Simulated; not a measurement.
The numbers below are computed, except where a source is named.
Md+, 100 electrons, occupied as [Rn] 5f13 7s1.

Level of theory: scalar-relativistic Kohn-Sham, PBE, spin-unpolarised, spherical densities, finite nucleus; Fermi nuclear charge, rms radius 5.89 fm (estimated from 0.836 A^(1/3) + 0.57 fm) (a radial shooting solver on a logarithmic mesh with Libxc functionals).

Energy parts (hartree):
part                       energy
total                 -35608.1617
kinetic                43749.6345
electron-nucleus      -91856.2692
Hartree                13059.2223
exchange-correlation    -560.7492

Orbitals (lengths in bohr, moments of r in powers of bohr; <r^-3> diverges for s and p1/2; r(max) is where P^2 peaks):
orbital  occ.  eigenvalue (hartree)  <r^-3>   <1/r>       <r^4>    r(max)
1s          2             -5373.359       -   146.7   1.171e-07  0.006776
2s          2             -1042.811       -   34.66  0.00001525   0.04154
2p          6             -834.3530   71460   27.27  0.00001547   0.03660
3s          2             -271.0240       -   12.64   0.0005362    0.1184
3p          6             -214.3566   17990   10.60   0.0006937    0.1237
3d         10             -172.0989    1817   9.713   0.0005440    0.1016
4s          2             -72.75603       -   5.542     0.01034    0.2626
4p          6             -54.31862    4968   4.740     0.01517    0.2854
4d         10             -38.21379   465.5   4.273     0.01859    0.2879
4f         14             -22.03158   107.7   3.933     0.01866    0.2458
5s          2             -16.92293       -   2.571      0.1666    0.5332
5p          6             -10.99362    1293   2.176      0.2856    0.5982
5d         10              -5.45607   101.9   1.829      0.5488    0.6660
5f         13              -0.45356   12.23   1.246       5.173    0.8040
6s          2              -2.52305       -   1.081       4.149     1.118
6p          6              -1.18432   184.8  0.8164       12.37     1.374
7s          1              -0.35477       -  0.3599       275.7     2.980

The highest occupied level is 7s at -9.654 eV. The density falls to 0.001 e/bohr^3 at r = 4.32 bohr.

Timing: the run behind this needed 0.18 s of wall time on one thread (processor not recorded).
